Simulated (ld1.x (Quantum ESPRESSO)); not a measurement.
## Co: excitation energies, all-electron against RRKJ

ld1.x (Quantum ESPRESSO) 7.5 input, shortened:

```
&input
   title='Co', zed=27., rel=1, dft='PBE', iswitch=3,
   config='[Ar] 3d7 4s2 4p0 4f-2'
 /
 &inputp
   pseudotype=2, tm=.false., lloc=2,
   nlcc=.true.
 /
4
3S  1  0   2.00   0.00  1.05  1.05  0.0
3P  2  1   6.00   0.00  1.25  1.25  0.0
4F  4  3  -2.00   0.45  1.00  1.00  0.0
3D  3  2   7.00   0.00  1.05  1.05  0.0
 &test
   configts(1)='3s2 3p6 3d7 4s2 4p0'
 /
```

Occupied shells without a wave of their own: 4s. They enter only through the test configuration that unscreens the potential, and ld1.x also counts them in the model core charge.

Energies are relative to the spin-unpolarised reference configuration 3s2 3p6 3d7 4s2 4p0; without spin polarisation the order of configurations can differ from experiment.

ld1.x takes every shell without a wave as core, so the model core holds the 4s electrons as well and exchange and correlation see them twice. This cancels in the reference configuration, but the file is broken for other ones, and its errors say nothing about a proper core correction.

```
valence configuration  charge  ΔE all-electron (eV)  error AE − PS (meV)
  3s2 3p6 3d7 4s1 4p0      +1                 9.030                 -431
  3s2 3p6 3d7 4s0 4p0      +2                25.816                -1371
  3s2 3p6 3d6 4s0 4p0      +3                61.686                -2128
  3s2 3p5 3d7 4s2 4p0      +1                73.523                  +23
3s2 3p6 3d7 4s1.5 4p0    +0.5                 3.602                 -158
  3s2 3p6 3d6 4s2 4p1       0                 9.660                  -16
  3s2 3p6 3d7 4s0 4p1      +1                14.399                 -791
```

Levels in the configuration 3s2 3p6 3d7 4s1.5 4p0:

```json
{"level": "3s", "all-electron (eV)": "-106.615", "pseudo (eV)": "-106.779"}
{"level": "3p", "all-electron (eV)": "-69.854", "pseudo (eV)": "-70.015"}
{"level": "3d", "all-electron (eV)": "-12.391", "pseudo (eV)": "-12.549"}
{"level": "4s", "all-electron (eV)": "-8.989", "pseudo (eV)": "-9.413"}
```

Time and hardware: the run behind this needed 3.9 s of wall time on one thread (processor not recorded).
